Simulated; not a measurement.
Reactions of C$_{3}$H$_{7}$NTe (`CC=NC[TeH]`).

Computed with an electronic-structure code on PBE0-D4/def2-TZVP structures; ΔE is electronic, products minus reactants. CCSD(T)/CBS adds triple-zeta CCSD(T) − MP2 to the extrapolated MP2 energy (def2 sets, frozen cores). This one scheme is used for every species, atoms too. Double bonds are as drawn, so ΔE can hold a change between cis and trans. Functionals use def2-TZVPP. Open shells (•) are unrestricted, without spin–orbit coupling. Spin–orbit coupling would lower the free atoms: a little for C; strongly for Te. Elements past krypton have def2 core potentials. For In, Te outer-core shells are correlated without core-valence functions, so the limit isn't a true one: a few kJ/mol of doubt a bond, and 10 to 20 or more in all where bonds break to atoms. One conformer a species, not always the lowest.

```csv
reaction,CCSD/CBS(def2) (kJ/mol),PBE-D4 (kJ/mol),B2PLYP (kJ/mol),r2SCAN-D4 (kJ/mol)
`C/C=N\C[TeH]` + `NBO` → `NB(O)[TeH]` + `C/C=N/C`,-74,-71,-74,-75
`C/C=N\C[TeH]` + `B1N[SiH2]1` → `[TeH]B1N[SiH2]1` + `C/C=N/C`,-100,-100,-103,-103
`C/C=N\C[TeH]` + `C[SiH2]F` → `F[SiH2]C[TeH]` + `C/C=N/C`,-10,-4,-8,-5
`C/C=N\C[TeH]` + `[OH][Al]1[O][SiH2]1` → `C[SiH]1[O][Al]1[OH]` + `C=NC[TeH]`,-36,-41,-39,-41
`C/C=N\C[TeH]` + H₂ → `C/C=N/C` + H₂Te,-67,-57,-72,-63
`C/C=N\C[TeH]` → 3 C• + 7 H• + N• + Te•,4321,4525,4348,4392
`C/C=N\C[TeH]` + `C=N` → `C=NC[TeH]` + `CC=N`,-10,-18,-15,-17
`C/C=N\C[TeH]` → `C=C(N)[Te]C`,-26,-25,-24,-27
`C/C=N\C[TeH]` → `[CH2]` (triplet) + `C=NC[TeH]`,437,451,436,424
`C/C=N\C[TeH]` + `[OH][In]([Cl])[Cl]` → `C[O][In]([Cl])[Cl]` + `C=NC[TeH]`,74,68,69,70
```

Q: Give the CCSD(T)/CBS values in the same order. (An estimate is asked.)

A: Computed: -71, -98, -8, -37, -58, 4401, -10, -27, 448, 74 kJ/mol.

Largest T1 diagnostic: 0.015, for `[OH][Al]1[O][SiH2]1`.

Wall-clock times of runs on species here (2 to 12 atoms): PBE-D4/def2-TZVPP single point (19 runs), 0.1 to 17 s each on 2 to 4 threads; r2SCAN-D4/def2-TZVPP single point (19 runs), 0.2 to 29 s each on 2 to 4 threads; PBE0-D4/def2-TZVP relaxation (19 runs), 0.15 s to 3 min each on 2 to 4 threads; CCSD(T)/def2-TZVPP single point (19 runs), 0.1 s to 15 min each on 2 to 4 threads, plus one NVIDIA H100 GPU for one of the runs. They ran on various AMD EPYC, Arm Neoverse and Intel Xeon processors (where recorded). Some hosts and some GPUs were shared with other jobs. The program was a development build.
